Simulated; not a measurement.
Bh VI, 102 electrons, occupied as [Rn] 5f14 6d2.

Method: scalar-relativistic Kohn-Sham, PBE, spin-polarised, spherical densities, finite nucleus; open shells are filled with parallel spins first (spin-orbit coupling, left out, can overturn this in heavy ions); Fermi nuclear charge, rms radius 5.97 fm (estimated from 0.836 A^(1/3) + 0.57 fm); computed with a radial shooting solver on a logarithmic mesh with Libxc functionals.

Energy parts (hartree):
total: -41474.7305
kinetic: 52897.3389
electron-nucleus: -108536.8672
Hartree: 14788.2274
exchange-correlation: -623.4297

Orbitals (lengths in bohr, moments of r in powers of bohr; <r^-3> diverges for s and p1/2):
orbital	occ.	eigenvalue (hartree)	<r^-3>
1s up	1	-6244.471	-
1s down	1	-6244.472	-
2s up	1	-1244.826	-
2s down	1	-1244.824	-
2p up	3	-965.3101	93240
2p down	3	-965.3078	93240
3s up	1	-330.6094	-
3s down	1	-330.6087	-
3p up	3	-255.4674	24050
3p down	3	-255.4667	24050
3d up	5	-205.2383	2257
3d down	5	-205.2367	2257
4s up	1	-93.22587	-
4s down	1	-93.22393	-
4p up	3	-68.85551	6833
4p down	3	-68.85379	6833
4d up	5	-49.71584	600.6
4d down	5	-49.71376	600.6
4f up	7	-31.26620	140.4
4f down	7	-31.26424	140.4
5s up	1	-24.40620	-
5s down	1	-24.40138	-
5p up	3	-16.41958	1872
5p down	3	-16.41552	1872
5d up	5	-9.62364	142.1
5d down	5	-9.61964	142.1
5f up	7	-3.39386	21.65
5f down	7	-3.38217	21.80
6s up	1	-5.64348	-
6s down	1	-5.61840	-
6p up	3	-3.63712	337.1
6p down	3	-3.58920	343.7
6d up	2	-2.02660	16.78
6d down	0	-1.96203	16.97

The highest occupied level is 6d up at -55.147 eV. The density falls to 0.001 e/bohr^3 at r = 3.17 bohr.

Time and hardware: the run behind this took 0.38 s (wall time) on one thread (processor not recorded).
